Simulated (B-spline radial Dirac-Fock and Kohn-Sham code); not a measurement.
The computed values come from a B-spline atomic structure program: ΔSCF Dirac-Fock with Breit, self-energy and vacuum polarisation, finite nucleus, configuration average. The model has no electron correlation.

Question: An atom or ion in its tabulated ground configuration has these computed binding energies (the last is its least bound level). Which is it?

```csv
level,binding energy (eV)
1s,166342.6
2s,37353.0
2p1/2,36369.2
3p1/2,13164.5
3p3/2,11273.6
3d5/2,10294.8
4s,6758.6
```

Answer: Db⁷⁶⁺: Z = 105 with 29 electrons, [Ar] 3d10 4s1. The hydrogen-like estimate √(E/Ry) = 110.6 for the K level lies 5.6 above Z (screening lowers it, relativity raises it); the outermost level, at 6758.6 eV, fixes the charge.

Question: Identify the element and charge state from the binding energies below (tabulated ground configuration; the least bound level is included).

| level | binding energy (eV) |
| --- | --- |
| K | 14840.0 |
| L1 | 2440.9 |
| L2 | 2243.9 |
| M1 | 725.3 |
| M2 | 651.7 |
| M3 | 641.7 |
| M4,5 | 536.4 |

Answer: Kr¹⁵⁺: Z = 36 with 21 electrons, [Ar] 3d3. The hydrogen-like estimate √(E/Ry) = 33.0 for the K level lies 3.0 below Z; the outermost level, at 536.4 eV, fixes the charge.
